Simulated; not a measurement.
Values are calculated unless marked as measured or tabulated.
All-electron atom: Rb in [Kr] 5s1.

Code: a radial shooting solver on a logarithmic mesh with Libxc functionals. Model: Dirac Kohn-Sham, Wu-Cohen GGA, spin-unpolarised, spherical densities, finite nucleus; Fermi nuclear charge, rms radius 4.2036 fm.

Energy parts (hartree):
total: -2980.87010
kinetic: 3065.68524
electron-nucleus: -7198.11394
Hartree: 1251.79773
exchange-correlation: -100.23913

Orbitals (lengths in bohr, moments of r in powers of bohr; <r^-3> diverges for s and p1/2; r(max) is where P^2 peaks):
orbital	occ.	eigenvalue (hartree)	r(max)	<r^-3>	small-component weight
1s1/2	2	-552.1517	0.02629	-	1.81e-02
2s1/2	2	-73.74437	0.1497	-	3.61e-03
2p1/2	2	-66.90700	0.1173	-	3.61e-03
2p3/2	4	-64.67289	0.1207	1566	3.51e-03
3s1/2	2	-10.93632	0.4512	-	8.97e-04
3p1/2	2	-8.48575	0.4406	-	8.45e-04
3p3/2	4	-8.14996	0.4494	237.8	8.20e-04
3d3/2	4	-3.85549	0.3913	31.73	7.02e-04
3d5/2	6	-3.79851	0.3940	30.57	6.95e-04
4s1/2	2	-1.17408	1.259	-	1.56e-04
4p1/2	2	-0.61050	1.407	-	1.16e-04
4p3/2	4	-0.57787	1.437	23.11	1.12e-04
5s1/2	1	-0.08015	4.512	-	1.16e-05

The highest occupied level is 5s1/2 at -2.181 eV. Summed over all electrons, <r^2> = 63.85 bohr^2, which gives a Langevin (diamagnetic) susceptibility term of -50.6 x 10^-6 cm^3/mol. For comparison, the ionisation energy in NIST's Atomic Spectra Database is 4.177 eV (measured). In exact Kohn-Sham theory the highest level is minus the ionisation energy, but local and semilocal functionals leave it too shallow, through self-interaction and a potential that decays too fast; potentials with the right tail come closer. The density falls to 0.001 e/bohr^3 at r = 4.50 bohr. The electron density at the nucleus is 5.49e+04 e/bohr^3.

Beside tabulated values, note that spin-unpolarised runs miss the spin-polarisation part of the exchange energy of open shells.

Run time: the calculation behind this took 0.15 s of wall time on one thread (processor not recorded).
